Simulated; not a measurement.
A set of 12 reactions (substitution), with CCSD(T)/CBS values in kJ/mol:

```tsv
reaction	ΔE
`CCOCF` + `C=C(O)S` → `C=C(O)SCF` + `CCO`	-1.1
`CO[SiH2]CF` + `OCS` → `FCOCS` + `CO[SiH3]`	17.9
`[CH3][GeH]([NH2])[Cl]` + `[NH2][In]([F])[F]` → `C[NH][In]([F])[F]` + `[NH2][GeH2][Cl]`	89.9
`[AlH2][CH2][CH2][GeH3]` + `N[SiH2]N` → `N[SiH2]N[CH2][AlH2]` + `[CH3][GeH3]`	38.5
`C#CC[SiH](F)Cl` + CH₃SH → `C#CSC` + `C[SiH](F)Cl`	-0.6
`FC(F)CC(F)F` + NH₃ → `NCC(F)F` + `FCF`	53.3
`CC(C)C=O` + `NC([SiH3])S` → `CNC([SiH3])S` + `CCC=O`	35.8
`CCCCC#N` + `N=C=CO` → `CCN=C=CO` + `CCC#N`	14.3
`CC(N)=O` + `[OH][GeH3]` → `CC(=O)[O][GeH3]` + NH₃	-18.7
`C=NC(C)=N` + HCl → `CC(=N)Cl` + `C=N`	14.4
`Cl[SiH2]C[SiH2]Cl` + CH₃NH₂ → `CNC[SiH2]Cl` + `[SiH3]Cl`	96.8
`O=C[SiH2]Br` + `[SiH3][TeH]` → `O=C[Te][SiH3]` + `[SiH3]Br`	-18.0
```

Isolated molecules relaxed with PBE0-D4/def2-TZVP; ΔE leaves out vibrations. CBS: MP2 limit from def2 TZ/QZ plus the TZ coupled-cluster correction, frozen cores. This one scheme is used for every species. DFT in def2-TZVPP. B3LYP here is the variant with VWN-RPA as its local correlation; programs differ in this. def2 core potentials past Kr. For Br, Ge, In, Te outer-core shells are correlated without core-valence functions, which leaves a few kJ/mol of doubt a bond. Scalar relativity is left out up to krypton. One conformer a species, not always the lowest.

Task: Give the mean, mean absolute and largest difference (level minus CCSD(T)/CBS, kJ/mol) for: PBE0-D4, B3LYP-D4, ωB97X-V, B2PLYP, PBE0, B3LYP, HF/def2-TZVPP, MP2/def2-TZVPP, SCS-MP2/def2-TZVPP, CCSD/def2-TZVPP, MP2/def2-QZVPP, SCS-MP2/def2-QZVPP, HF/CBS(def2), MP2/CBS(def2). (An estimate is asked.)

Result: the program gave:
```csv
level,mean,mean absolute,largest
PBE0-D4,-1.9,2.9,6.4
B3LYP-D4,-3.7,4.8,-7.8
ωB97X-V,-1.3,3.8,6.6
B2PLYP,-2.8,4.2,-6.8
PBE0,-2.1,3.8,9.2
B3LYP,-3.9,6.5,9.6
HF/def2-TZVPP,-0.2,9.4,19.8
MP2/def2-TZVPP,-0.2,2.1,5.1
SCS-MP2/def2-TZVPP,-1.4,2.2,-6.8
CCSD/def2-TZVPP,0.6,3.2,8.4
MP2/def2-QZVPP,0.1,2.5,-6.0
SCS-MP2/def2-QZVPP,-0.9,1.5,-3.3
HF/CBS(def2),-0.3,9.7,19.9
MP2/CBS(def2),0.4,3.2,-6.8
```

The largest T1 diagnostic in the set is 0.016, for `[NH2][In]([F])[F]` (customary mark 0.02).

CCSD(T)/CBS is a level of theory with its own doubt, and the functionals carry their triple-zeta basis error, so these figures describe this set and don't rank the functionals.

Wall-clock times of runs on species here (2 to 15 atoms): PBE0-D4/def2-TZVPP single point (47 runs), 0.2 to 13 s each on 2 to 4 threads, plus one NVIDIA H100 GPU for one of the runs; wB97X-V/def2-TZVPP single point (47 runs), 0.6 to 22 s each on 2 to 4 threads, plus one NVIDIA H100 GPU for one of the runs; PBE0-D4/def2-TZVP relaxation (47 runs), 0.65 s to 1.7 min each on 2 to 4 threads, plus one NVIDIA H100 GPU for 2 of the runs; PBE0-D4/def2-TZVP vibrational analysis (35 runs), 1.5 s to 3.2 min each on 2 to 4 threads, plus one NVIDIA H100 GPU for 2 of the runs. They ran on various AMD EPYC, Arm Neoverse and Intel Xeon processors (where recorded). Some hosts and some GPUs were shared with other jobs. The program was a development build.
